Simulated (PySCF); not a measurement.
Caution: the highest occupied level lies above zero, a sign of self-interaction error, common for anions even in a basis with diffuse functions such as this one.

Cartesian coordinates (Å):
```xyz
7

C     -1.0098     0.0286    -0.0272
B      0.4320    -0.5868    -0.2382
C      1.8110    -0.1579     0.0027
N      2.9492     0.1297     0.1723
H     -1.1539     0.9691    -0.5838
H     -1.8088    -0.6445    -0.3552
H     -1.2196     0.2618     1.0294
```
Charge -1, spin multiplicity 3.

### Question
Estimate the highest occupied spin orbital and total energy that B3LYP-D3(BJ)/def2-TZVPD (PySCF 2.14.0) returns for this input.

### Answer

```yaml
highest_occupied_spin_orbital: 1.09 eV
total_energy: -157.6495 Ha
```
